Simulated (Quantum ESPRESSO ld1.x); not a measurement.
ld1.x (Quantum ESPRESSO 7.5) input

```
 &input
    zed=101.0,
    iswitch=1,
    rel=2,
    dft='PBESOL',
    config='[Rn] 5f11.5 6d0.5 7s2 7p1',
    rel_dist='energy',
    lsmall=.true.,
    prefix='ld1',
    max_out_wfc=37,
    file_charge='ld1.rho',
 /
```

It prints (banner and zero overlaps left out):

```
     Program LD1 v.7.5 starts

 classical turning point too close to mesh           7           1           1
 classical turning point too close to mesh           7           1          -2
     --------------------------- All-electron run ----------------------------

     dirac relativistic calculation

     atomic number is101.00
     dft =PBESOL   lsd =0 sic =0 latt =0  beta=0.20 tr2=1.0E-14
     Exchange-correlation= PBESOL
                           (   1   4  10   8   0   0   0)
     mesh =2153 r(mesh) =  99.57185 a.u. xmin = -8.00 dx = 0.00800
     1 Ry =  13.60569312 eV, c = 137.03599908

     n l j   nl                  e(Ry)          e(Ha)          e(eV)
     Spin orbit split results
     1 0 0.5 1S 1( 2.00)    -10745.9844     -5372.9922   -146206.5665
     2 0 0.5 2S 1( 2.00)     -2082.3333     -1041.1666    -28331.5875
     2 1 0.5 2P 1( 2.00)     -2012.4326     -1006.2163    -27380.5406
     2 1 1.5 2P 1( 4.00)     -1559.1757      -779.5879    -21213.6661
     3 0 0.5 3S 1( 2.00)      -541.0725      -270.5363     -7361.6665
     3 1 0.5 3P 1( 2.00)      -509.5741      -254.7870     -6933.1087
     3 1 1.5 3P 1( 4.00)      -402.5865      -201.2932     -5477.4681
     4 0 0.5 4S 1( 2.00)      -145.4194       -72.7097     -1978.5320
     4 1 0.5 4P 1( 2.00)      -130.9083       -65.4541     -1781.0980
     4 1 1.5 4P 1( 4.00)      -101.7243       -50.8622     -1384.0301
     3 2 1.5 3D 1( 4.00)      -355.1513      -177.5756     -4832.0791
     3 2 2.5 3D 1( 6.00)      -334.8023      -167.4012     -4555.2176
     5 0 0.5 5S 1( 2.00)       -34.0731       -17.0366      -463.5886
     5 1 0.5 5P 1( 2.00)       -28.0708       -14.0354      -381.9225
     5 1 1.5 5P 1( 4.00)       -20.4202       -10.2101      -277.8307
     4 2 1.5 4D 1( 4.00)       -79.4335       -39.7167     -1080.7474
     4 2 2.5 4D 1( 6.00)       -74.2954       -37.1477     -1010.8410
     6 0 0.5 6S 1( 2.00)        -5.1469        -2.5734       -70.0268
     5 2 1.5 5D 1( 4.00)       -11.7877        -5.8938      -160.3797
     5 2 2.5 5D 1( 6.00)       -10.6594        -5.3297      -145.0279
     4 3 2.5 4F 1( 6.00)       -44.9124       -22.4562      -611.0649
     4 3 3.5 4F 1( 8.00)       -43.4764       -21.7382      -591.5260
     6 1 0.5 6P 1( 2.00)        -3.3228        -1.6614       -45.2094
     6 1 1.5 6P 1( 4.00)        -2.0851        -1.0425       -28.3687
     5 3 2.5 5F 1( 6.00)        -1.1492        -0.5746       -15.6359
     5 3 3.5 5F 1( 5.50)        -0.9800        -0.4900       -13.3331
     6 2 1.5 6D 1( 0.50)        -0.2790        -0.1395        -3.7960
     6 2 2.5 6D 1( 0.00)        -0.2169        -0.1085        -2.9516
     7 0 0.5 7S 1( 2.00)        -0.4589        -0.2295        -6.2440
     7 1 0.5 7P 1( 1.00)        -0.1828        -0.0914        -2.4873
     7 1 1.5 7P 1( 0.00)        -0.1051        -0.0525        -1.4296
     Averaged results
     1 0     1S 1( 2.00)    -10745.9844     -5372.9922   -146206.5665
     2 0     2S 1( 2.00)     -2082.3333     -1041.1666    -28331.5875
     2 1     2P 1( 6.00)     -1710.2613      -855.1307    -23269.2909
     3 0     3S 1( 2.00)      -541.0725      -270.5363     -7361.6665
     3 1     3P 1( 6.00)      -438.2490      -219.1245     -5962.6816
     4 0     4S 1( 2.00)      -145.4194       -72.7097     -1978.5320
     4 1     4P 1( 6.00)      -111.4523       -55.7262     -1516.3860
     3 2     3D 1(10.00)      -342.9419      -171.4709     -4665.9622
     5 0     5S 1( 2.00)       -34.0731       -17.0366      -463.5886
     5 1     5P 1( 6.00)       -22.9704       -11.4852      -312.5280
     4 2     4D 1(10.00)       -76.3507       -38.1753     -1038.8036
     6 0     6S 1( 2.00)        -5.1469        -2.5734       -70.0268
     5 2     5D 1(10.00)       -11.1107        -5.5553      -151.1687
     4 3     4F 1(14.00)       -44.0918       -22.0459      -599.8998
     6 1     6P 1( 6.00)        -2.4976        -1.2488       -33.9822
     5 3     5F 1(11.50)        -1.0525        -0.5263       -14.3200
     6 2     6D 1( 0.50)        -0.2418        -0.1209        -3.2894
     7 0     7S 1( 2.00)        -0.4589        -0.2295        -6.2440
     7 1     7P 1( 1.00)        -0.1310        -0.0655        -1.7822

     final scf error:  4.8E-15 reached in  32 iterations

     Etot =  -71698.637212 Ry,  -35849.318606 Ha, -975509.655239 eV

     Ekin =   93738.393983 Ry,   46869.196991 Ha, 1275375.822375 eV
     Encl = -190610.571222 Ry,  -95305.285611 Ha,-2593388.938048 eV
     Eh   =   26301.080419 Ry,   13150.540209 Ha,  357844.428979 eV
     Exc  =   -1127.540391 Ry,    -563.770196 Ha,  -15340.968546 eV

     normalization and overlap integrals

     s(1S/1S) =  1.000000  <r> =   0.0118  <r2> =    0.0002  r(max) =   0.0067
     s(2S/2S) =  1.000000  <r> =   0.0485  <r2> =    0.0029  r(max) =   0.0415
     s(2P/2P) =  1.000000  <r> =   0.0388  <r2> =    0.0019  r(max) =   0.0296
     s(2P/2P) =  1.000000  <r> =   0.0503  <r2> =    0.0031  r(max) =   0.0392
     s(3S/3S) =  1.000000  <r> =   0.1271  <r2> =    0.0187  r(max) =   0.1182
     s(3P/3P) =  1.000000  <r> =   0.1188  <r2> =    0.0166  r(max) =   0.1091
     s(3P/3P) =  1.000000  <r> =   0.1395  <r2> =    0.0227  r(max) =   0.1291
     s(4S/4S) =  1.000000  <r> =   0.2742  <r2> =    0.0851  r(max) =   0.2631
     s(4P/4P) =  1.000000  <r> =   0.2712  <r2> =    0.0839  r(max) =   0.2589
     s(4P/4P) =  1.000000  <r> =   0.3104  <r2> =    0.1095  r(max) =   0.2967
     s(3D/3D) =  1.000000  <r> =   0.1196  <r2> =    0.0168  r(max) =   0.0992
     s(3D/3D) =  1.000000  <r> =   0.1255  <r2> =    0.0184  r(max) =   0.1040
     s(5S/5S) =  1.000000  <r> =   0.5556  <r2> =    0.3454  r(max) =   0.5320
     s(5P/5P) =  1.000000  <r> =   0.5720  <r2> =    0.3677  r(max) =   0.5449
     s(5P/5P) =  1.000000  <r> =   0.6540  <r2> =    0.4803  r(max) =   0.6193
     s(4D/4D) =  1.000000  <r> =   0.3038  <r2> =    0.1063  r(max) =   0.2828
     s(4D/4D) =  1.000000  <r> =   0.3149  <r2> =    0.1140  r(max) =   0.2920
     s(6S/6S) =  1.000000  <r> =   1.2126  <r2> =    1.6433  r(max) =   1.1106
     s(5D/5D) =  1.000000  <r> =   0.7123  <r2> =    0.5763  r(max) =   0.6550
     s(5D/5D) =  1.000000  <r> =   0.7400  <r2> =    0.6219  r(max) =   0.6763
     s(4F/4F) =  1.000000  <r> =   0.2971  <r2> =    0.1025  r(max) =   0.2448
     s(4F/4F) =  1.000000  <r> =   0.3024  <r2> =    0.1060  r(max) =   0.2488
     s(6P/6P) =  1.000000  <r> =   1.3426  <r2> =    2.0277  r(max) =   1.2031
     s(6P/6P) =  1.000000  <r> =   1.6097  <r2> =    2.9241  r(max) =   1.4118
     s(5F/5F) =  1.000000  <r> =   1.0153  <r2> =    1.2490  r(max) =   0.7936
     s(5F/5F) =  1.000000  <r> =   1.0481  <r2> =    1.3379  r(max) =   0.8064
     s(6D/6D) =  1.000000  <r> =   2.6339  <r2> =    8.3431  r(max) =   1.9443
     s(6D/6D) =  1.000000  <r> =   2.8752  <r2> =   10.0070  r(max) =   2.0728
     s(7S/7S) =  1.000000  <r> =   3.3717  <r2> =   12.8556  r(max) =   2.8774
     s(7P/7P) =  1.000000  <r> =   4.4169  <r2> =   22.4185  r(max) =   3.6287
     s(7P/7P) =  1.000000  <r> =   5.4843  <r2> =   34.7441  r(max) =   4.4677

     ------------------------ End of All-electron run ------------------------
```

Run on one thread of a shared host, so times are rough (Intel(R) Xeon(R) Processor @ 2.60GHz): 0.88 s of CPU time, 3.9 s wall, 32 iterations on 2153 mesh points.
